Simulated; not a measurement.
Values are calculated unless marked as measured or tabulated.
1s eigenvalue (eV) across the periodic table, ions of charge +2 in their NIST ground configurations, period by period with the f blocks last; some elements are not shown. Level of theory: Dirac Kohn-Sham, PBE, spin-unpolarised, spherical densities, finite nucleus; open shells fill j = l - 1/2 first; Fermi nuclear charge, rms radius of each element as measured or else 0.836 A^(1/3) + 0.57 fm (a radial shooting solver on a logarithmic mesh with Libxc functionals).

Be -132.28  B -211.17  C -308.54  N -423.84  O -557.69  F -710.19  Ne -881.39
Mg -1280.1  Al -1532.2  Si -1807.7  P -2108.2  S -2432.1  Cl -2779.6  Ar -3150.8
K -3545.7  Ca -3964.4  Sc -4412.3  Ti -4884.3  V -5380.5  Cr -5901.0  Mn -6446.2  Fe -7015.9  Co -7610.5  Ni -8230.0  Cu -8874.5  Zn -9544.1  Ga -10248  Ge -10978  As -11737  Se -12524  Br -13338  Kr -14179
Rb -15048  Sr -15945  Zr -17831  Nb -18817  Mo -19831  Tc -20874  Ru -21945  Rh -23046  Pd -24177  Ag -25337  Cd -26527  In -27753  Sn -29011  Sb -30302  Te -31624  I -32979  Xe -34366
Cs -35786  Ba -37239  Lu -63161  Hf -65193  Ta -67269  W -69387  Re -71548  Os -73752  Ir -76000  Pt -78293  Au -80631  Hg -83015  Tl -85451  Pb -87934  Bi -90468  Po -93052  At -95690  Rn -98375
Fr -101120  Ra -103910  Lr -153270  Rf -157140  Db -161090  Sg -165130  Bh -169260  Hs -173490
La -38728  Ce -40238  Pr -41787  Nd -43370  Pm -44987  Sm -46639  Eu -48326  Gd -50056  Tb -51809  Dy -53604  Ho -55438  Er -57308  Tm -59217  Yb -61165
Ac -106770  Th -109670  Pa -112640  U -115650  Np -118740  Pu -121880  Am -125090  Cm -128370  Bk -131710  Cf -135120  Es -138600  Fm -142150  Md -145780  No -149480

Cost: 103 timed runs behind this took 0.03 to 4.7 s of wall time each (median 0.11 s), on one thread (processor not recorded).
